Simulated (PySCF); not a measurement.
C2H8GaN (SMILES [CH3][Ga]([CH3])[NH2]), singlet, geometry from GFN2-xTB (such geometries of metal compounds can be far from the true shape); PySCF with HF/6-31G.

Starting point, a job that works:

PySCF was given this input:
```python
from pyscf import gto, scf

mol = gto.M(
    atom='''
Ga
C  1 2.033417
H  2 1.092736 1 110.399014
H  2 1.092097 3 108.407196 1 122.590269
H  2 1.092895 4 108.133259 3 -116.425030
C  1 2.032350 2 128.193424 4 7.613251
H  6 1.092862 1 110.917686 2 -65.822523
H  6 1.092259 7 108.344041 1 121.362411
H  6 1.092715 8 108.517970 7 -116.304090
N  1 1.825643 6 116.267560 8 -6.010967
H  10 1.012123 1 126.022803 6 1.013724
H  10 1.012398 11 108.519260 1 -179.631569
''',
    basis='6-31g',
    verbose=4,
)

mf = scf.RHF(mol)
mf.kernel()
```

It converges to -2057.75168 Eh.

Edit:
```diff
 mf = scf.RHF(mol)
-mf.kernel()
+mf.kernel
+print('E =', mf.e_tot)
```

Q: What does the program do after this edit?

A: mf.kernel was named but not called. No SCF is run; the script ends without an error and prints an energy of 0.

Edit:
```diff
 H  2 1.092895 4 108.133259 3 -116.425030
-C  1 2.032350 2 128.193424 4 7.613251
+C  1 2.032350 1 128.193424 4 7.613251
 H  6 1.092862 1 110.917686 2 -65.822523
```

Q: What happens when this is run?

A: Row 6 names one atom for both the bond and the angle. The program stops before any SCF cycle: `numpy.linalg.LinAlgError: A singular matrix detected: slice(s) [0] are singular.`.

Edit:
```diff
     basis='6-31g',
+    max_memory=4,
 )
```

Q: Predict the outcome of the edited job.

A: max_memory was typed in GB, but PySCF reads MB. The program accepts it and gives the same energy as the correct input, -2057.75168 Eh, but the slip costs time: with only 4 MB the two-electron integrals cannot be kept in memory and are recomputed in each cycle, and the run takes roughly 9 s against 1 s (rough timings on shared cores).

Edit:
```diff
 H  2 1.092895 4 108.133259 3 -116.425030
-C  1 2.032350 2 128.193424 4 7.613251
+C  1 2.032350 2 2.237397 4 7.613251
 H  6 1.092862 1 110.917686 2 -65.822523
```

Q: What happens when this is run?

A: The angle in row 6 of the Z-matrix is in radians. The run ends without an error, but with the wrong result: -1885.53737 Eh against -2057.75168 Eh for the correct input (172.21 Eh). Signs: nuclear repulsion 526.98 Eh in place of 272.24 Eh.
